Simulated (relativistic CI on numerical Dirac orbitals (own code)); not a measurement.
Forbidden lines of No¹⁰¹⁺

Calculated at this level of theory: Dirac equation for one electron, model QED (radiative potential, 1s self-energy scaled to tabulated hydrogen-like ionisation energies) (own radial code, finite nucleus).

Configurations in the expansion: 1s, 2s, 2p, 3s, 3p, 3d, 4s, 4p, 4d, 4f, 5s, 5p, 5d, 5f, 5g, 6s, 6p, 6d. Levels of other configurations are missing.

| λ vac (nm) | Lower | Upper | Type | A (s⁻¹) | E lower (eV) | E upper (eV) |
| --- | --- | --- | --- | --- | --- | --- |
| 0.00752 | 1s 2S_1/2 [1] | 6d 2D_5/2 [30] | E2 | 7.56e+13 | 0 | 164797 |
| 0.00753 | 1s 2S_1/2 [1] | 6d 2D_3/2 [28] | E2 | 1.01e+14 | 0 | 164729 |
| 0.00754 | 1s 2S_1/2 [1] | 6s 2S_1/2 [27] | M1 | 3.50e+13 | 0 | 164463 |
| 0.00761 | 1s 2S_1/2 [1] | 5d 2D_5/2 [22] | E2 | 1.24e+14 | 0 | 163026 |
| 0.00761 | 1s 2S_1/2 [1] | 5d 2D_3/2 [19] | E2 | 1.66e+14 | 0 | 162908 |
| 0.00763 | 1s 2S_1/2 [1] | 5s 2S_1/2 [18] | M1 | 6.03e+13 | 0 | 162443 |
| 0.00776 | 1s 2S_1/2 [1] | 4d 2D_5/2 [15] | E2 | 2.16e+14 | 0 | 159775 |
| 0.00777 | 1s 2S_1/2 [1] | 4d 2D_3/2 [12] | E2 | 2.95e+14 | 0 | 159546 |
| 0.00782 | 1s 2S_1/2 [1] | 4s 2S_1/2 [11] | M1 | 1.16e+14 | 0 | 158622 |
| 0.00811 | 1s 2S_1/2 [1] | 3d 2D_5/2 [9] | E2 | 3.76e+14 | 0 | 152830 |
| 0.00814 | 1s 2S_1/2 [1] | 3d 2D_3/2 [7] | E2 | 5.28e+14 | 0 | 152293 |
| 0.00826 | 1s 2S_1/2 [1] | 3s 2S_1/2 [6] | M1 | 2.57e+14 | 0 | 150066 |
| 0.00995 | 1s 2S_1/2 [1] | 2s 2S_1/2 [3] | M1 | 6.32e+14 | 0 | 124640 |
| 0.03217 | 2p 2P°_1/2 [2] | 5f 2F°_5/2 [21] | E2 | 3.47e+13 | 124485 | 163025 |
| 0.03513 | 2p 2P°_1/2 [2] | 4f 2F°_5/2 [14] | E2 | 4.85e+13 | 124485 | 159775 |
| 0.04004 | 2p 2P°_3/2 [4] | 5f 2F°_7/2 [24] | E2 | 4.12e+13 | 132118 | 163081 |
| 0.04466 | 2p 2P°_3/2 [4] | 4f 2F°_7/2 [16] | E2 | 6.09e+13 | 132118 | 159882 |
| 0.11494 | 3d 2D_3/2 [7] | 5g 2G_7/2 [23] | E2 | 1.16e+13 | 152293 | 163081 |
| 0.12057 | 3d 2D_5/2 [9] | 5g 2G_9/2 [25] | E2 | 1.24e+13 | 152830 | 163113 |

Terms are leading LS components. Brackets give the number of a level in order of energy, since labels repeat. The list gives strong lines, with weight on those to low levels. Levels whose partners in the same complex of configurations lie outside the list can be far off, and so can their lines. Rates are taken at the computed energies, electric ones in the length gauge.

Time and hardware: a run of the calculation behind this needed 1.5 s of wall time on one thread (processor not recorded).
